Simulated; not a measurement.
All-electron atom: Te V in [Ar] 3d10 4s2 4p4 4d10 5s2 5p2 (not the ground configuration).

Method: scalar-relativistic Kohn-Sham, PBE, spin-unpolarised, spherical densities, finite nucleus; Fermi nuclear charge, rms radius 4.7423 fm; computed with a radial shooting solver on a logarithmic mesh with Libxc functionals.

Energy parts (eV):
total: -184545.190
kinetic: 193357.979
electron-nucleus: -443444.420
Hartree: 70246.018
exchange-correlation: -4704.767

Orbitals (lengths in bohr, moments of r in powers of bohr; r(90%) holds 90 % of the orbital's charge):
| orbital | occ. | eigenvalue (eV) | <r> | r(90%) |
|---|---|---|---|---|
| 1s | 2 | -31699.40 | 0.02781 | 0.0500 |
| 2s | 2 | -4919.462 | 0.1198 | 0.185 |
| 2p | 6 | -4423.731 | 0.1047 | 0.170 |
| 3s | 2 | -1033.066 | 0.3219 | 0.473 |
| 3p | 6 | -871.8241 | 0.3200 | 0.480 |
| 3d | 10 | -627.9948 | 0.2964 | 0.466 |
| 4s | 2 | -226.7898 | 0.7540 | 1.08 |
| 4p | 4 | -175.8829 | 0.8036 | 1.17 |
| 4d | 10 | -100.8399 | 0.9161 | 1.38 |
| 4f | 0 | -28.3433 | 1.567 | 2.65 |
| 5s | 2 | -59.5952 | 1.769 | 2.52 |
| 5p | 2 | -46.5435 | 1.998 | 2.86 |
| 6s | 0 | -25.1019 | 3.561 | 4.96 |

The highest occupied level is 5p at -46.543 eV. The electron density at the nucleus is 2.351e+05 e/bohr^3 (large components only). Summed over all electrons, <r^2> = 32.00 bohr^2, which gives a Langevin (diamagnetic) susceptibility term of -25.3 x 10^-6 cm^3/mol. The density falls to 0.001 e/bohr^3 at r = 3.50 bohr.

Time and hardware: the calculation behind this needed 0.16 s of wall time on one thread (processor not recorded).
